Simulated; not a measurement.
Question: All-electron atom: Lv I in [Rn] 5f14 6d10 7s2 7p2 6f2 (a chosen configuration; the ground configuration is not known). Method: Dirac Kohn-Sham, XLYP, spin-unpolarised, spherical densities, finite nucleus; open shells fill j = l - 1/2 first; Fermi nuclear charge, rms radius 6.12 fm (estimated from 0.836 A^(1/3) + 0.57 fm); computed with a radial shooting solver on a logarithmic mesh with Libxc functionals. Some entries of the table are withheld. Estimate them.

orbital,occ.,eigenvalue (eV),<1/r> (bohr^-1),<r> (bohr)
1s1/2,2,-211014.3,204.4,0.009154
2s1/2,2,-43663.97,55.60,0.03748
2p1/2,2,-42738.08,57.03,0.02864
2p3/2,4,-29415.66,30.00,0.04280
3s1/2,2,-11810.26,19.23,0.1000
3p1/2,2,-11317.82,19.46,0.09191
3p3/2,4,-8076.306,12.29,0.1172
3d3/2,4,-7266.822,12.19,0.09963
3d5/2,6,-6740.221,11.21,0.1063
4s1/2,2,-3446.325,8.118,0.2148
4p1/2,2,-3195.895,8.099,0.2096
4p3/2,4,-2261.320,5.671,0.2552
4d3/2,4,-1864.239,5.504,(1)
4d5/2,6,-1719.733,5.154,(2)
4f5/2,6,-1200.152,4.946,0.2368
4f7/2,8,-1157.136,4.816,0.2423
5s1/2,2,-937.6614,3.753,0.4224
5p1/2,2,-822.1534,3.669,0.4270
5p3/2,4,-547.4216,2.730,0.5146
5d3/2,4,-377.2690,(3),0.5396
5d5/2,6,-339.4589,(4),0.5646
6s1/2,2,-196.5481,1.701,0.8446
6p1/2,2,-152.3940,1.598,0.8904
5f5/2,6,-136.3413,2.045,0.6347
5f7/2,8,-127.8105,1.991,0.6495
6p3/2,4,-89.6598,1.197,1.108
6d3/2,4,-37.2689,0.9605,1.358
6d5/2,6,-31.6806,0.8934,1.449
7s1/2,2,-28.9947,0.6724,1.946
7p1/2,2,-18.1784,0.5728,2.256
7p3/2,0,-10.7075,0.4193,2.976
7d3/2,0,-2.9203,0.2468,5.033
7d5/2,0,-2.6498,0.2307,5.381
6f5/2,2,-0.4177,0.1229,10.26
6f7/2,0,-0.4127,0.1210,10.35

Answer: 
(1) 4d3/2 <r> (bohr): 0.2462
(2) 4d5/2 <r> (bohr): 0.2579
(3) 5d3/2 <1/r> (bohr^-1): 2.532
(4) 5d5/2 <1/r> (bohr^-1): 2.387

Run time: the run behind this took 0.35 s (wall time) on one thread (processor not recorded).
